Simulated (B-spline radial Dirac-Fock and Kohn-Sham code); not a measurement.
**Ac⁶⁺: non-radiative channels of the 3p1/2 vacancy**

System: Ac⁶⁺, [Xe] 4f14 5d10 6s2 6p3.

Input of the calculation (task.json; shells as n, l, electrons):

```json
{"items": [{
  "Z": 89,
  "q": 6,
  "cfg": [[1, 0, 2], [2, 0, 2], [2, 1, 6], [3, 0, 2], [3, 1, 6], [3, 2, 10], [4, 0, 2], [4, 1, 6], [4, 2, 10], [4, 3, 14], [5, 0, 2], [5, 1, 6], [5, 2, 10], [6, 0, 2], [6, 1, 3]],
  "A": 227,
  "rrms": 5.6697,
  "do": ["binding", "quiet", "decay"],
  "holes": ["K", "L1", "L2", "L3", "M1", "M2", "M3", "M4", "M5", "N1", "N2", "N3", "N4", "N5", "N6", "N7"]
}]}
```

Command: `python xray_run.py task.json out`

Method: one-electron (LDA, Dirac) transition rates at Dirac-Fock energies. Computed with a radial atomic solver. Kinetic energies are configuration averages from the vacuum level; the two-hole energies are estimated from single-hole states.

```
transition  kinetic energy (eV)  width (meV)  share (%)
   M2-M5N1                38.08          125        0.9
   M2-M4N2                42.60          824        5.9
   M2-M5N2                192.5          923        6.6
   M2-M4N3                237.2          633        4.5
   M2-M3N6                300.0          487        3.5
   M2-M3N7                309.9          411        2.9
   M2-M5N3                388.2         75.6        0.5
   M2-M4N4                487.0          283        2.0
   M2-M4N5                521.7          410        2.9
   M2-M4N6                852.6         2610       18.7
   M2-M4N7                859.8         4090       29.3
   M2-M4O1                908.6          193        1.4
   M2-M4O2                    –          155        1.1
   M2-M5N6               1001.1          129        0.9
   M2-M5N7               1011.7         79.3        0.6
   M2-M4O3               1014.8          134        1.0
   M2-M4O5               1115.7         82.4        0.6
   M2-M5O2                    –          133        1.0
   M2-N2N3               2496.1          145        1.0
   M2-N2N4               2749.3          149        1.1
   M2-N2N5               2779.8          234        1.7
   M2-N2N6               3109.4         96.3        0.7
   M2-N2N7               3116.3          158        1.1
   M2-N6N7               3921.8          164        1.2
```

A dash stands for an energy that rests on an unreliable hole state.

Coster-Kronig rates are the weakest part of this model and often come out 1.5 to 2.5 times too large. The listed channels hold 91 % of the non-radiative rate. Summed by principal shells, of 13.9 eV in all: MMN 79.9 %, MNN 9.3 %, MMO 7.5 %, MNO 2.2 %, MMP 0.8 %.
